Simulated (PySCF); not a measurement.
**Electronic absorption of Cu(AsH3)(CN)**

Compound: Cu(AsH3)(CN), CH3AsCuN (singlet state).
Bonds: Cu1–As2, Cu1–C6, C6–N7. Hydrogens: H3, H4, H5 on As2.

Method: TDDFT B3LYP/def2-SVPD, vertical, gas phase, core orbitals frozen in the response in PySCF. Geometry: PBE0-D3(BJ)/def2-SVP; no solvent, vibrations or thermal averaging. The B3LYP/def2-SVPD calculation is non-relativistic and has no spin–orbit coupling, an omission that weighs most on arsenic.

```json
{"state": "S1", "E (eV)": "4.81", "E (hartree)": "0.1766", "f": "0.032", "|μ| (D)": "1.32", "main configurations (H = HOMO, L = LUMO)": "H→L/L+1 (≥94%)"}
{"state": "S2", "E (eV)": "4.81", "E (hartree)": "0.1768", "f": "0.032", "|μ| (D)": "1.32", "main configurations (H = HOMO, L = LUMO)": "H→L/L+1 (≥94%)"}
{"state": "S3", "E (eV)": "4.97", "E (hartree)": "0.1826", "f": "0.0000", "|μ| (D)": "0.01", "main configurations (H = HOMO, L = LUMO)": "H-2/H-1→L/L+1 (≥93%)"}
{"state": "S4", "E (eV)": "5.00", "E (hartree)": "0.1838", "f": "0.0001", "|μ| (D)": "0.07", "main configurations (H = HOMO, L = LUMO)": "H-2/H-1→L/L+1 (≥93%)"}
{"state": "S5", "E (eV)": "5.00", "E (hartree)": "0.1838", "f": "0.0001", "|μ| (D)": "0.08", "main configurations (H = HOMO, L = LUMO)": "H-2/H-1→L/L+1 (≥93%)"}
{"state": "S6", "E (eV)": "5.19", "E (hartree)": "0.1907", "f": "0.027", "|μ| (D)": "1.18", "main configurations (H = HOMO, L = LUMO)": "H→L+2 (65%), H-2/H-1→L/L+1 (≥30%)"}
{"state": "S7", "E (eV)": "5.35", "E (hartree)": "0.1967", "f": "0.0000", "|μ| (D)": "0.02", "main configurations (H = HOMO, L = LUMO)": "H-3→L/L+1 (≥49%), H-4→L/L+1 (≥28%)"}
{"state": "S8", "E (eV)": "5.35", "E (hartree)": "0.1968", "f": "0.0006", "|μ| (D)": "0.17", "main configurations (H = HOMO, L = LUMO)": "H-4→L/L+1 (≥48%), H-3→L/L+1 (≥27%)"}
{"state": "S9", "E (eV)": "5.48", "E (hartree)": "0.2012", "f": "0.0008", "|μ| (D)": "0.20", "main configurations (H = HOMO, L = LUMO)": "H-2/H-1→L+2 (≥76%), H-4→L/L+1 (≥9%)"}
{"state": "S10", "E (eV)": "5.48", "E (hartree)": "0.2012", "f": "0.0008", "|μ| (D)": "0.20", "main configurations (H = HOMO, L = LUMO)": "H-2/H-1→L+2 (≥76%), H-3→L/L+1 (≥9%), H-4→L/L+1 (≥8%)"}
{"state": "S11", "E (eV)": "5.51", "E (hartree)": "0.2026", "f": "0.0086", "|μ| (D)": "0.64", "main configurations (H = HOMO, L = LUMO)": "H-4→L/L+1 (≥34%), H-3→L/L+1 (≥31%), H-2/H-1→L+2 (≥18%)"}
{"state": "S12", "E (eV)": "5.51", "E (hartree)": "0.2027", "f": "0.0084", "|μ| (D)": "0.63", "main configurations (H = HOMO, L = LUMO)": "H-3→L/L+1 (≥34%), H-4→L/L+1 (≥31%), H-2/H-1→L+2 (≥18%)"}
{"state": "S13", "E (eV)": "5.62", "E (hartree)": "0.2065", "f": "0.174", "|μ| (D)": "2.86", "main configurations (H = HOMO, L = LUMO)": "H-2/H-1→L/L+1 (≥65%), H→L+2 (29%)"}
{"state": "S14", "E (eV)": "5.93", "E (hartree)": "0.2178", "f": "0.0000", "|μ| (D)": "0.02", "main configurations (H = HOMO, L = LUMO)": "H-3→L+2 (94%)"}
{"state": "S15", "E (eV)": "5.93", "E (hartree)": "0.2178", "f": "0.0000", "|μ| (D)": "0.02", "main configurations (H = HOMO, L = LUMO)": "H-4→L+2 (94%)"}
```

Triplets, Tamm–Dancoff:

```json
{"state": "T1", "E (eV)": "4.45", "λ (nm)": "278.4", "main configurations (H = HOMO, L = LUMO)": "H→L/L+1 (≥92%)"}
{"state": "T2", "E (eV)": "4.46", "λ (nm)": "277.9", "main configurations (H = HOMO, L = LUMO)": "H→L/L+1 (≥92%)"}
{"state": "T3", "E (eV)": "4.71", "λ (nm)": "263.0", "main configurations (H = HOMO, L = LUMO)": "H-2/H-1→L/L+1 (≥86%)"}
```

The lowest singlet level (S1/S2) lies at 4.81 eV (258 nm, ultraviolet) and is of moderate strength. The most intense listed level is S13 at 5.62 eV (221 nm, f = 0.174), 0.81 eV above S1. S1/S2, S4/S5, S7/S8, S9/S10, S11/S12 and S14/S15 lie within about 0.01 eV of each other in each set. For S1 the Löwdin share of copper is 59% in HOMO and 26% in LUMO; for S13 the Löwdin share of copper is 23% in HOMO-1 and 25% in LUMO+1. Of the 15 states listed, 4 reach f = 0.01 and 6 stay under 0.0005. Orbital energies (eV): HOMO-3 -8.44, HOMO-2 -7.65, HOMO-1 -7.65, HOMO -7.48, LUMO -1.68, LUMO+1 -1.67, LUMO+2 -1.38. Weighted by f, the mean energy of these states is 5.39 eV. Orbitals of the list HOMO-3 to LUMO+2 that lie within 0.01 eV of each other are written together with a slash and their weights summed (≥ marks a lower bound); for degenerate orbitals outside that list single weights are arbitrary. The window holds the lowest 15 singlets.

Timing: the TDDFT B3LYP/def2-SVPD run behind this (7 atoms in its input) took 18 s of wall time on one thread (processor not recorded).
